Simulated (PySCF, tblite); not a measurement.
Isomers of C5H10F2SSi. All values are computed: GFN2-xTB (tblite) harmonic vibrations without scaling, gas phase. Against measured fundamentals such values can be off by several per cent, at times by over 20. Modes of hydrogen on silicon and sulfur can be 10 to 20 % off. One conformer each.

Electronic energies: PBE0/pcSseg-1 single points on the GFN2-xTB geometries (PySCF, gas phase).

```tsv
SMILES	electronic energy, lowest = 0 (kcal/mol)
C=C(C)[Si@@H](S)C(C)(F)F	61.3
CC(F)(F)[Si@@H](S)C1CC1	64.2
CC(=S)[C@@H](C)C[SiH](F)F	0.0
C[C@]([SiH3])(CF)C(=S)CF	98.1
```

Task: How do GFN2-xTB zero-point energies change the relative energies?

Result: 
| SMILES | ZPE (kcal/mol) | of it from modes above 1550 cm⁻¹ | electronic (kcal/mol) | with ZPE, lowest = 0 (kcal/mol) | lowest mode (cm⁻¹) | rings |
| --- | --- | --- | --- | --- | --- | --- |
| CC(=S)[C@@H](C)C[SiH](F)F | 88.5 | 42.2 | 0.0 | 0.0 | 28 | 0 |
| C=C(C)[Si@@H](S)C(C)(F)F | 84.8 | 44.1 | 61.3 | 57.5 | 28 | 0 |
| CC(F)(F)[Si@@H](S)C1CC1 | 85.9 | 41.9 | 64.2 | 61.6 | 24 | 1 |
| C[C@]([SiH3])(CF)C(=S)CF | 85.0 | 39.8 | 98.1 | 94.5 | 51 | 0 |

The zero-point energies span 3.7 kcal/mol, from `C=C(C)[Si@@H](S)C(C)(F)F` to `CC(=S)[C@@H](C)C[SiH](F)F`. The order is unchanged.

Task: And how do the electronic energies of GFN2-xTB itself compare?

Result: `CC(=S)[C@@H](C)C[SiH](F)F` 0.0; `C=C(C)[Si@@H](S)C(C)(F)F` 76.5; `CC(F)(F)[Si@@H](S)C1CC1` 72.8; `C[C@]([SiH3])(CF)C(=S)CF` 82.2 kcal/mol, lowest = 0. Against the energies above, taken from the same isomer `CC(=S)[C@@H](C)C[SiH](F)F`, the largest difference is 15.9 kcal/mol.

Task: What do entropy and thermal enthalpy add at 298.15 K and 1 bar (rigid rotor, harmonic oscillator, one conformer each)?

Result: 
```json
{"SMILES": "CC(=S)[C@@H](C)C[SiH](F)F", "point group": "C1", "symmetry number": "1", "S (cal/(mol K))": "111.8", "H − H(0) (kcal/mol)": "8.21", "ZPE + H − H(0) − TS (kcal/mol)": "63.4"}
{"SMILES": "C=C(C)[Si@@H](S)C(C)(F)F", "point group": "C1", "symmetry number": "1", "S (cal/(mol K))": "115.1", "H − H(0) (kcal/mol)": "8.84", "ZPE + H − H(0) − TS (kcal/mol)": "59.3"}
{"SMILES": "C[C@]([SiH3])(CF)C(=S)CF", "point group": "C1", "symmetry number": "1", "S (cal/(mol K))": "107.2", "H − H(0) (kcal/mol)": "8.06", "ZPE + H − H(0) − TS (kcal/mol)": "61.1"}
```

Not tabulated: `CC(F)(F)[Si@@H](S)C1CC1` (lowest mode only 24 cm⁻¹).

Wall time of the runs with 19 atoms in the input: PBE0/pcSseg-1 NMR shielding in PySCF (4 runs), 55 to 92 s each. They ran on one thread of Arm Neoverse N1 or Arm Neoverse V1. Each time covers all that its run computed. The hosts were shared with other jobs, which can slow a run.
